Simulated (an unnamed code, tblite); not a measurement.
Dissociation curve of Ge2, singlet (an excited spin state: the ground state is a triplet).

- RMP2 = MP2 on RHF/cc-pVDZ, cores with 3d frozen in the unnamed code
- RHF/cc-pVDZ (unnamed code)
- GFN2-xTB, 300 K electronic temperature (tblite)

Total energies in hartree (comparable only within one method and basis):

```
R / Å         RMP2          RHF  GFN2-xTB
-----  -----------  -----------  --------
2.30   -4150.71559  -4150.58720  -3.77975
2.35   -4150.71865  -4150.58882  -3.77992
2.41   -4150.72061  -4150.58895  -3.77862
2.50   -4150.72081  -4150.58622  -3.77439
2.58   -4150.71893  -4150.58153  -3.76899
2.73   -4150.71204  -4150.56886  -3.75615
2.84   -4150.70540  -4150.55753  -3.74545
3.03   -4150.69294  -4150.53596  -3.72611
3.24   -4150.67329  -4150.51138  -3.70505
3.51             —  -4150.48944  -3.68091
3.85             —  -4150.47637  -3.65694
4.23             —  -4150.46937  -3.63895
```

Dashes: the RMP2 column stops where its curve jumps, between 3.24 and 3.51 Å. RHF has more than one solution at 2.84 to 3.51 Å, and the jump suggests that the RHF column follows a different one from 3.51 Å on.

The scan ran from 1.72 to 8.17 Å; beyond the distances shown full CI changes its symmetry label. The restricted form behind RMP2, RHF keeps the bonding electrons paired and can't separate into open-shell fragments. The T1 diagnostic of CCSD on the restricted reference of RMP2 exceeds 0.045 at 3.24 to 3.85 Å.
